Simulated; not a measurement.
Program: an electronic-structure code. Geometries: PBE0-D4/def2-TZVP. ΔE: electronic, gas phase. CCSD(T)/CBS is the MP2 limit (def2-TZVPP, def2-QZVPP) plus CCSD(T) − MP2 in def2-TZVPP, frozen cores. This one scheme is used for every species. DFT in def2-TZVPP. B3LYP here is the variant with VWN-RPA as its local correlation; programs differ in this. For Se outer-core shells are correlated without core-valence functions, which leaves a few kJ/mol of doubt a bond. Scalar relativity is left out up to krypton. One conformer a species, not always the lowest.

Consider the substitution at a C–N bond: `C=C([SiH3])NBF` + H₂Se → `C=C([SiH3])[SeH]` + `NBF`.

```csv
level,ΔE (kcal/mol)
ωB97X-V,-1.8
B3LYP,-2.4
SCS-MP2/def2-TZVPP,-4.6
SCS-MP2/def2-QZVPP,-4.8
```

What does CCSD(T)/CBS give? (An estimate is asked.)

The program gave: -3.7 kcal/mol. The listed levels differ from it by 1.9, 1.3, -0.9, -1.1 kcal/mol.

Largest T1 diagnostic among the species: 0.013.

In def2-TZVPP, CCSD(T) changes the Hartree–Fock value by −1.5 kcal/mol (the triples alone add −0.3 kcal/mol) and MP2 changes it by −3.1 kcal/mol.

CCSD(T)/CBS has its own doubt, a few kJ/mol and more with outer-core shells, so smaller differences from it don't rank the levels.

Wall times of runs on species here (3 to 13 atoms): PBE0-D4/def2-TZVPP single point (4 runs), 0.45 to 6 s each on 2 to 4 threads; CCSD(T)/def2-QZVPP single point (2 runs), 7.5 s to 2.8 min each on 2 threads. They ran on various AMD EPYC and Arm Neoverse processors (where recorded). Some hosts were shared with other jobs. The program was a development build.
